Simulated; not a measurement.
Reactions of CH$_{7}$B$_{2}$FSi (`BB(C)[SiH2]F`).

Isolated molecules relaxed with PBE0-D4/def2-TZVP; ΔE leaves out vibrations. CCSD(T)/CBS is the MP2 limit (def2-TZVPP, def2-QZVPP) plus CCSD(T) − MP2 in def2-TZVPP, frozen cores. This one scheme is used for every species. DFT in def2-TZVPP. For Ge outer-core shells are correlated without core-valence functions, which leaves a few kJ/mol of doubt a bond. Scalar relativity is left out up to krypton. One conformer a species, not always the lowest.

```
                                                                 reaction  r2SCAN-D4 (kJ/mol)  PBE-D4 (kJ/mol)
          `BB(C)[SiH2]F` + `CC(O)[SiH3]` → `CB(C)[SiH2]F` + `BC(O)[SiH3]`                 -58              -58
            `BB(C)[SiH2]F` + `C1=C[SiH2]1` → `BBC` + `F[SiH2]C1=C[SiH2]1`                 -27              -19
                    `BB(C)[SiH2]F` + `OB(S)Cl` → `COB(S)Cl` + `BB[SiH2]F`                  94               96
`BB(C)[SiH2]F` + `CO[SiH](N)[SiH3]` → `BO[SiH](N)[SiH3]` + `CB(C)[SiH2]F`                -233             -223
                              `BB(C)[SiH2]F` + H–F → `BB(C)F` + `F[SiH3]`                -135             -119
            `BB(C)[SiH2]F` + `C[SiH](F)S` → `B[SiH](C)S` + `CB(F)[SiH2]F`                  41               34
            `BB(C)[SiH2]F` + `CC(F)(F)Cl` → `CC(F)(F)[SiH2]F` + `BB(C)Cl`                -117             -110
                        `BB(C)[SiH2]F` + `CCOC` → `BB(C)CC` + `CO[SiH2]F`                -174             -157
                    `BB(C)[SiH2]F` + `NB(O)O` → `BB(C)O` + `NB(O)[SiH2]F`                   7                0
       `BB(C)[SiH2]F` + `[OH][GeH2][SH]` → `BB[SiH2]F` + `C[S][GeH2][OH]`                  62               61
```

Question: Give the CCSD(T)/CBS values in the same order. (Best estimate.)

Answer: Computed: -56, -35, 91, -243, -139, 32, -131, -187, -2, 57 kJ/mol.

Largest T1 diagnostic: 0.014, for `BB[SiH2]F`.

Wall-clock times of runs on species here (2 to 15 atoms): PBE-D4/def2-TZVPP single point (29 runs), 0.2 to 7 s each on 2 to 4 threads, plus one NVIDIA H100 GPU for one of the runs; PBE0-D4/def2-TZVP vibrational analysis (19 runs), 1.2 s to 5.8 min each on 2 to 4 threads. They ran on various AMD EPYC, Arm Neoverse and Intel Xeon processors (where recorded). Some hosts and some GPUs were shared, so the times are rough. The program was a development build.
